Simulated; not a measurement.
Consider the ligand exchange at the Si–O bond: `BO[SiH2]F` + `N=C(N)S` → `N=C(S)N[SiH2]F` + `BO`.

Computed with an electronic-structure code on PBE0-D4/def2-TZVP structures; ΔE is electronic, products minus reactants. CBS: MP2 limit from def2 TZ/QZ plus the TZ coupled-cluster correction, frozen cores. This one scheme is used for every species. Functionals use def2-TZVPP. Each species was taken in one conformer, which may not be the lowest.

(1) Is it downhill or uphill in electronic energy at CCSD(T)/CBS, and by how much? (Best estimate.)

(2) What do these levels give: PBE-D4, ωB97M-V, B2PLYP, CCSD/def2-TZVPP, MP2/CBS(def2), CCSD/CBS(def2)? (Best estimate.)

Largest T1 diagnostic among the species: 0.014.

## Answers

(1) The calculation gave: Uphill: ΔE = +0.33 eV.

(2) The calculation gave: PBE-D4 0.25, ωB97M-V 0.32, B2PLYP 0.37, CCSD/def2-TZVPP 0.35, MP2/CBS(def2) 0.32, CCSD/CBS(def2) 0.36 eV.

In def2-TZVPP, CCSD(T) changes the Hartree–Fock value by −0.19 eV (the triples alone add −0.03 eV) and MP2 changes it by −0.21 eV. The D4 term adds −0.07 eV with B3LYP and −0.04 eV with PBE0; it sums over pairs of atoms, weighted by their polarisabilities, and B3LYP, whose exchange is more repulsive, gets the larger term.

B3LYP here is the variant with VWN-RPA as its local correlation; programs differ in this.

Wall times of runs on species here (5 to 11 atoms): PBE-D4/def2-TZVPP single point (4 runs), 0.75 to 2.6 s each; CCSD(T)/def2-TZVPP single point (4 runs), 2.5 s to 4.3 min each. They ran on 2 to 4 threads of various Arm Neoverse and Intel Xeon processors (where recorded). Some hosts were shared, so the times are rough. The program was a development build.
